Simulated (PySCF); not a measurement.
Computed with PBE-D3(BJ)/def2-TZVP // B3LYP-D3(BJ)/def2-TZVP (PySCF). Gas-phase values, no solvent. One relaxed conformer stands for a flexible species; it need not be the lowest. Excitations are Tamm–Dancoff values on a coarser integration grid. The basis has no diffuse functions, so Rydberg states are missing or too high.

Reference species (SMILES): `C#CCN` (neutral, multiplicity 1).

```
Quantity                Value
-------------------  --------
T1 excitation (TDA)   5.14 eV
LUMO                 -0.28 eV
HOMO–LUMO gap         5.51 eV
HOMO                 -5.79 eV
```

After one change: the T1 excitation (TDA) decreases by 0.94 eV; the LUMO falls by 0.97 eV; the HOMO–LUMO gap falls by 0.84 eV; the HOMO falls by 0.13 eV.

What was changed between the two runs? The new species is one of these.
(A) `C=C=NC`
(B) `NC1C=C1`
(C) `C1=NCC1`
(D) `C#CNC`

C, `C1=NCC1`
